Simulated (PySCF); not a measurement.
Values are calculated unless marked as measured or tabulated.
# CH9Ge2OSi

The system: CH9Ge2OSi, a small molecule (built as: Ge site whose three back bonds go to SiH3, CH3, OGeH3); neutral, doublet. The structure, one conformer, was relaxed in the gas phase by PBE0-D3(BJ)/def2-SVP. No frequency run checks that it is a minimum.

SMILES: [CH3][Ge]([SiH3])[O][GeH3]

```xyz
14

Ge    0.394    0.050   -0.894
Si    2.543   -0.844   -0.296
C     0.035    1.842   -0.153
O    -0.763   -1.093   -0.142
Ge   -2.442   -0.891    0.406
H     2.768   -0.842    1.185
H     2.644   -2.244   -0.806
H     3.605   -0.012   -0.943
H    -0.965    2.194   -0.446
H     0.782    2.557   -0.527
H     0.092    1.806    0.947
H    -2.865   -2.251    0.981
H    -2.502    0.206    1.490
H    -3.333   -0.492   -0.789
```
Atoms count from 1 in this order.

EPR values by unrestricted B3LYP, IGLO-III on C O Si, def2-TZVP-core on Ge, pcH-1 on H (-core: s and p functions uncontracted, three tight s functions added).

Problem. Predict g and the largest hyperfine couplings. Where does the spin sit?

Solution. g = 1.9945, 2.0021, 2.0195. The spin sits on Ge1 (73 %, bonded to 1 C + 1 O + 1 Si) by Mulliken populations.
| atom | isotope | isotropic (MHz) | dipolar, principal values (MHz) |
| --- | --- | --- | --- |
| Ge1 | 73Ge | -202.7 | -55.9, 27.5, 28.5 |
| Si2 | 29Si | -126.8 | -28.6, 12.7, 15.8 |
| H6 | 1H | 62.5 | -2.9, 0.0, 2.9 |
| O4 | 17O | -19.4 | -33.6, 16.2, 17.3 |
| H11 | 1H | 48.7 | -4.6, 0.9, 3.7 |
| C3 | 13C | 39.2 | -6.5, -5.6, 12.0 |

Problem. How do the isotropic couplings move with BHandHLYP?

Solution. Ge1 -202.7 to -221.1 MHz, Si2 -126.8 to -125.4 MHz, H6 62.5 to 61.4 MHz, O4 -19.4 to -24.8 MHz.

Hyperfine couplings lack scalar relativity, which matters from Cu on.

Cost: of two timed runs behind this (inputs of 14 atoms), the shorter needed 7.6 min of wall time and the longer 8.4 min, on one thread of Arm Neoverse V2. The hosts were shared with other jobs.
